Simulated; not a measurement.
The numbers below are computed, except where a source is named.
Species: the nobelium ion No3+. Configuration: [Rn] 5f13. Code: a radial shooting solver on a logarithmic mesh with Libxc functionals. Model: non-relativistic Kohn-Sham, PBE, spin-unpolarised, spherical densities, point nucleus; relativity is left out, which matters for an element this heavy. Some entries of the table are withheld. Estimate them.

| orbital | occ. | eigenvalue (Ry) | r(max) (bohr) | <r> (bohr) |
|---|---|---|---|---|
| 1s | 2 | -9149.842 | (1) | 0.01481 |
| 2s | 2 | -1621.684 | 0.05309 | 0.06176 |
| 2p | 6 | -1574.573 | 0.04103 | (2) |
| 3s | 2 | -423.6452 | 0.1426 | 0.1525 |
| 3p | 6 | -400.0568 | 0.1333 | 0.1443 |
| 3d | 10 | -355.9754 | 0.1034 | 0.1245 |
| 4s | 2 | -113.6749 | 0.3068 | 0.3195 |
| 4p | 6 | -102.3768 | 0.3025 | 0.3173 |
| 4d | 10 | -81.20103 | 0.2887 | 0.3100 |
| 4f | 14 | -51.53319 | 0.2400 | 0.2905 |
| 5s | 2 | -26.33677 | 0.6138 | (3) |
| 5p | 6 | -21.67016 | 0.6273 | (4) |
| 5d | 10 | -13.34475 | 0.6593 | 0.7191 |
| 6s | 2 | (5) | 1.315 | 1.448 |
| 6p | 6 | -3.69421 | 1.432 | 1.613 |
| 5f | 13 | -3.37220 | 0.7517 | 0.9403 |

Answer. 
(1) 1s r(max) (bohr): 0.009840
(2) 2p <r> (bohr): 0.05202
(3) 5s <r> (bohr): 0.6420
(4) 5p <r> (bohr): 0.6632
(5) 6s eigenvalue (Ry): -4.99971

The run behind this needed 0.19 s of wall time on one thread (processor not recorded).
